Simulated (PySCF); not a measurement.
(OMe)2Zr(OSiH2)2O, C2H10O5Si2Zr (singlet state).
Cartesian coordinates in Å at the PBE0-D3(BJ)/def2-SVP level; atoms count from 1:
```xyz
20
C2H10O5Si2Zr angstrom
Zr    -0.3787    0.1095    0.0268
O     -1.7417   -0.9919    0.8179
C     -2.7136   -1.8090    1.3672
O     -1.0685    1.7382   -0.7269
C     -1.6123    2.8811   -1.2852
O      0.6859   -0.8927   -1.2896
Si     2.2827   -1.3249   -1.4065
O      3.0788   -0.7589   -0.0598
Si     2.7038    0.0810    1.3263
O      1.0905    0.4636    1.2873
H     -2.4298   -2.8732    1.2847
H     -3.6823   -1.6775    0.8526
H     -2.8644   -1.5811    2.4371
H     -1.2557    3.7850   -0.7608
H     -1.3300    2.9742   -2.3489
H     -2.7154    2.8674   -1.2276
H      2.4066   -2.8079   -1.4464
H      2.8923   -0.7058   -2.6150
H      3.5219    1.3237    1.3651
H      2.9923   -0.7868    2.5010
```

The closed-shell ground state was solved at several levels (PySCF, density fitting, gas phase). Atoms past krypton carry effective core potentials; spin–orbit coupling is left out.

```json
{"level": "KT2/pcSseg-1 (def2-TZVP on Zr)", "basis functions": "257", "HOMO (eV)": "-6.68", "LUMO (eV)": "-1.46", "gap (eV)": "5.22", "dipole (D)": "2.67"}
{"level": "wB97X-D/def2-SVPD", "basis functions": "317", "HOMO (eV)": "-9.97", "LUMO (eV)": "1.13", "gap (eV)": "11.10", "dipole (D)": "2.56"}
```

Problem. Estimate the row for PBE0/pcSseg-1 (def2-TZVP on Zr), a basis of 257 functions; the other rows only guide the guess.

Solution. HOMO -8.06 eV, LUMO -0.42 eV, gap 7.64 eV, dipole 2.73 D.

Problem. Over all these levels, which gives the widest orbital gap and which the narrowest?

Solution. wB97X-D/def2-SVPD (range-separated hybrid) has the widest, 11.10 eV, and KT2/pcSseg-1 (def2-TZVP on Zr) (GGA) the narrowest, 5.22 eV. Functional and basis both differ between the two, so the spread mixes both effects.

Problem. How far do the dipole and the HOMO energy spread over the levels?

Solution. The dipole runs from 2.56 to 2.73 D (mean 2.65 D) and the HOMO from -9.97 to -6.68 eV.

Wall time of the runs with 20 atoms in the input: KT2/pcSseg-1 Zr:def2-TZVP NMR shielding, 1.7 min; PBE0/pcSseg-1 Zr:def2-TZVP NMR shielding, 1.9 min; TDDFT wB97X-D/def2-SVPD, 4.6 min. They ran on one thread of Arm Neoverse V1. The times give a sense of scale, and aren't a controlled comparison. The hosts were shared with other jobs, which can slow a run.
